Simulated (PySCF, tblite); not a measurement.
Parent: `[c:1]1[cH:2][cH:3][cH:4][cH:5][cH:6]1` (doublet state), C6H5.

The geometries are computed with GFN2-xTB (gas phase). Open shells are treated by occupation alone. One conformer each, not checked by frequencies here.

| coordinate of the parent | value |
| --- | --- |
| C1–C2 | 1.363 Å |
| C2–C3 | 1.394 Å |
| C3–C4 | 1.384 Å |
| C4–C5 | 1.384 Å |
| C5–C6 | 1.394 Å |
| C1–C6 | 1.363 Å |
| C2–C1–C6 | 125.0° |
| C1–C2–C3 | 117.2° |
| C2–C3–C4 | 119.8° |
| C3–C4–C5 | 120.8° |
| C4–C5–C6 | 119.8° |
| C1–C6–C5 | 117.2° |

Q: How does the shared frame change in `[OH:1][c:2]1[cH:3][cH:4][c:5][cH:6][cH:7]1` (doublet state) with H–O1–C2–C3 180°, C6H5O? Atoms pair as C1 = C5, C2 = C4, C3 = C3, C4 = C2, C5 = C7, C6 = C6 (parent first).

A: 
```json
{"parent": "C1–C2", "relative": "C5–C4", "value in the relative": "1.364 Å", "change": "+0.001"}
{"parent": "C2–C3", "relative": "C4–C3", "value in the relative": "1.390 Å", "change": "-0.004"}
{"parent": "C3–C4", "relative": "C3–C2", "value in the relative": "1.392 Å", "change": "+0.008"}
{"parent": "C4–C5", "relative": "C2–C7", "value in the relative": "1.390 Å", "change": "+0.006"}
{"parent": "C5–C6", "relative": "C7–C6", "value in the relative": "1.393 Å", "change": "-0.001"}
{"parent": "C1–C6", "relative": "C5–C6", "value in the relative": "1.363 Å", "change": "0.000"}
{"parent": "C2–C1–C6", "relative": "C4–C5–C6", "value in the relative": "124.9°", "change": "-0.1"}
{"parent": "C1–C2–C3", "relative": "C5–C4–C3", "value in the relative": "117.6°", "change": "+0.4"}
{"parent": "C2–C3–C4", "relative": "C4–C3–C2", "value in the relative": "119.7°", "change": "-0.1"}
{"parent": "C3–C4–C5", "relative": "C3–C2–C7", "value in the relative": "120.5°", "change": "-0.3"}
{"parent": "C4–C5–C6", "relative": "C2–C7–C6", "value in the relative": "119.8°", "change": "0.0"}
{"parent": "C1–C6–C5", "relative": "C5–C6–C7", "value in the relative": "117.5°", "change": "+0.3"}
```

Of the parent's bonds, C3–C4 changes most (+0.008 Å). Bonds of the relative outside the shared frame: O1–C2 1.364 Å. Point group C2v → Cs.

Q: How does the shared frame change in `[SiH3:1][CH2:2][c:3]1[cH:4][cH:5][c:6][cH:7][cH:8]1` (doublet state) with Si1–C2–C3–C4 89°, C7H9Si? Atoms pair as C1 = C6, C2 = C5, C3 = C4, C4 = C3, C5 = C8, C6 = C7 (parent first).

A: 
```tsv
parent	relative	value in the relative	change
C1–C2	C6–C5	1.363 Å	0.000
C2–C3	C5–C4	1.392 Å	-0.002
C3–C4	C4–C3	1.389 Å	+0.005
C4–C5	C3–C8	1.389 Å	+0.005
C5–C6	C8–C7	1.392 Å	-0.002
C1–C6	C6–C7	1.363 Å	0.000
C2–C1–C6	C5–C6–C7	124.4°	-0.6
C1–C2–C3	C6–C5–C4	117.5°	+0.3
C2–C3–C4	C5–C4–C3	120.7°	+0.9
C3–C4–C5	C4–C3–C8	119.2°	-1.6
C4–C5–C6	C3–C8–C7	120.7°	+0.9
C1–C6–C5	C6–C7–C8	117.4°	+0.2
```

Of the parent's bonds, C3–C4 and C4–C5 change most and about equally (+0.005 Å). Bonds of the relative outside the shared frame: Si1–C2 1.911, C2–C3 1.495 Å. Point group C2v → Cs.

Q: How does the shared frame change in `[NH2:1][c:2]1[cH:3][cH:4][c:5][cH:6][cH:7]1` (doublet state), C6H6N? Atoms pair as C1 = C5, C2 = C4, C3 = C3, C4 = C2, C5 = C7, C6 = C6 (parent first).

A: 
```csv
parent,relative,value in the relative,change
C1–C2,C5–C4,1.364 Å,+0.001
C2–C3,C4–C3,1.390 Å,-0.004
C3–C4,C3–C2,1.395 Å,+0.011
C4–C5,C2–C7,1.395 Å,+0.011
C5–C6,C7–C6,1.390 Å,-0.004
C1–C6,C5–C6,1.364 Å,+0.001
C2–C1–C6,C4–C5–C6,124.5°,-0.5
C1–C2–C3,C5–C4–C3,117.7°,+0.5
C2–C3–C4,C4–C3–C2,120.3°,+0.5
C3–C4–C5,C3–C2–C7,119.5°,-1.3
C4–C5–C6,C2–C7–C6,120.3°,+0.5
C1–C6–C5,C5–C6–C7,117.7°,+0.5
```

Of the parent's bonds, C3–C4 and C4–C5 change most and about equally (+0.011 Å). Bonds of the relative outside the shared frame: N1–C2 1.386 Å. Point group C2v → Cs.

Cost: 4 timed runs behind this (inputs of 11 to 17 atoms) needed 0.06 to 27 s of wall time each, on one thread of Arm Neoverse V1 or Arm Neoverse V2 (where recorded). Some hosts were shared with other jobs, which can slow a run.
